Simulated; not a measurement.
`BOC(F)Cl`. Charge 0, multiplicity 1.

```
atom   x (Å)   y (Å)   z (Å)
  B1  -1.037  -0.242  -0.907
  O2  -0.262  -0.665   0.122
  C3   0.771   0.100   0.597
  F4   1.885  -0.648   0.592
 Cl5   0.431   0.609   2.261
  H6  -0.814   0.821  -1.415
  H7  -1.909  -0.975  -1.250
  H8   0.935   1.000   0.000
```

Question: Give the diagnostics of a CCSD(T)/def2-TZVPP run (frozen core). (Estimate.)

Answer: the program gave: T1 = 0.0129, largest single amplitude 0.023, largest double 0.025, (T) share of the correlation energy 3.6 %, 10 CCSD cycles. The RHF solution is stable towards an unrestricted one. T1 lies under the customary mark of 0.02 for closed shells.
